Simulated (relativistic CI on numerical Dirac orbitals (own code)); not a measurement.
Method of calculation: Dirac-Coulomb-Breit CI, orbitals from a KLI potential per configuration, model QED, unscaled Slater integrals (own radial code, finite nucleus).

The strongest absorption lines from the ground level of an ion, among the configurations computed and to levels below about 547 eV (vacuum wavelength in Å, gf): 26.384 (1.7), 26.583 (1.6), 38.464 (0.58), 39.236 (12), 41.038 (4.5), 46.067 (2.4), 46.972 (2.4), 47.824 (2).

Which ion is it?
A. Og50+
B. Fl44+
C. Og48+
D. Ds40+

C. Og48+ has 70 electrons and the ground level 5s²5p⁶5d² ³F2; the strongest line goes to 5s²5p⁶5d5f ³G°3. The pattern of lines fixes the number of electrons, and along that sequence the line energies rise steadily with the charge (about as its square where n changes within one kind of shell, about linearly where n is kept but much faster in heavy ions where fine structure, which grows about as Z⁴, sets the gap, and irregularly where shells cross), which fixes Z. Configurations outside the model, such as inner-shell arrays, can give stronger lines. At this charge energies of transitions that change n are usually good to better than 1 %, and those within a shell (Δn = 0) to a few per cent.

LS names give the leading component of a level, which can be under half, so a name can repeat, a term be missing and a line seem to break the LS rules.

Cost: the calculation behind this took 1.3 s of wall time on one thread of Intel Xeon 6975P-C (Granite Rapids). The host was shared with other jobs, which can slow a run.
